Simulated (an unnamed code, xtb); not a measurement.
System: SnF₃, net charge 1, singlet state. SMILES: [F][Sn+]([F])[F]

Atoms: Sn1, F2, F3, F4. Bonds: Sn1-F2, Sn1-F3, Sn1-F4.

Optimised bond lengths (Å) and angles (degrees) at several levels: GFN-FF with xtb; GFN1-xTB with xtb; GFN2-xTB with xtb; B3LYP-D3(BJ)/def2-TZVP with the unnamed code.

```csv
coordinate,GFN-FF,GFN1-xTB,GFN2-xTB,B3LYP-D3(BJ)/def2-TZVP
Sn1-F2,1.929,1.897,2.042,1.851
F2-Sn1-F3,120.0,120.0,119.9,120.0
```
